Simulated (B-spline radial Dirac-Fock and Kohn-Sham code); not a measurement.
**Core and valence levels of Es⁴⁵⁺**

System: Es⁴⁵⁺ in the configuration [Kr] 4d10 4f8; nuclear rms radius 5.8505 fm (A = 252).

The computed values come from a radial finite-basis atomic code: Dirac-Fock energy differences between relaxed states, corrected for Breit and QED terms. Electron correlation is not included. Energies are counted from the vacuum level.

All terms are in eV, carry their sign (relaxation lowers the binding energy) and add up to the binding energy; ⟨r⟩ is the mean radius of the orbital in the initial state.

| subshell | −ε (Koopmans) | relaxation | Breit | self-energy | vacuum polarisation | binding energy | ⟨r⟩ (bohr) |
| --- | --- | --- | --- | --- | --- | --- | --- |
| K (1s) | 141375.2 | -85.74 | -622.05 | -463.55 | 129.70 | 140333.5 | 0.012 |
| L1 (2s) | 28895.5 | -41.71 | -81.37 | -80.04 | 21.89 | 28714.2 | 0.050 |
| L2 (2p1/2) | 27979.2 | -47.95 | -134.39 | -10.30 | 3.41 | 27789.9 | 0.040 |
| L3 (2p3/2) | 22420.9 | -40.46 | -67.76 | -7.58 | -0.59 | 22304.6 | 0.051 |
| M1 (3s) | 8916.3 | -16.15 | -17.54 | -19.04 | 5.25 | 8868.8 | 0.131 |
| M2 (3p1/2) | 8499.9 | -17.68 | -28.77 | -3.03 | 0.92 | 8451.3 | 0.122 |
| M3 (3p3/2) | 7170.9 | -14.40 | -13.96 | -2.18 | -0.17 | 7140.2 | 0.142 |
| M4 (3d3/2) | 6531.9 | -17.62 | -12.79 | 1.01 | -0.20 | 6502.3 | 0.122 |
| M5 (3d5/2) | 6275.9 | -16.53 | -8.78 | 0.38 | -0.18 | 6250.8 | 0.128 |
| N1 (4s) | 3639.8 | -3.24 | -5.15 | -5.64 | 1.56 | 3627.3 | 0.276 |
| N2 (4p1/2) | 3446.4 | -3.47 | -8.20 | -0.88 | 0.28 | 3434.1 | 0.272 |
| N3 (4p3/2) | 3053.1 | -2.56 | -3.80 | -0.65 | -0.05 | 3046.1 | 0.304 |
| N4 (4d3/2) | 2750.0 | -2.92 | -3.25 | 0.27 | -0.06 | 2744.1 | 0.294 |
| N5 (4d5/2) | 2676.5 | -2.63 | -2.13 | 0.09 | -0.05 | 2671.8 | 0.304 |
| N6,7 (4f) | 2294.9 | -3.30 | -0.74 | 0.21 | -0.04 | 2291.1 | 0.283 |

For the deepest level, K (1s), the Breit terms make up -0.443 % of the binding energy, QED -0.238 % and orbital relaxation -0.061 %.

Spin-orbit splittings: 2p 5485.4 eV, 3p 1311.1 eV, 3d 251.5 eV, 4p 388.0 eV, 4d 72.25 eV.

Going to the tabulated ground configuration of the next ion removes an electron from N6,7 (4f), computed at 2291.1 eV. NIST lists 2220 ± 110 eV as the ionisation energy of this species (theoretical), -71.08 eV from the computed value, within the stated uncertainty.
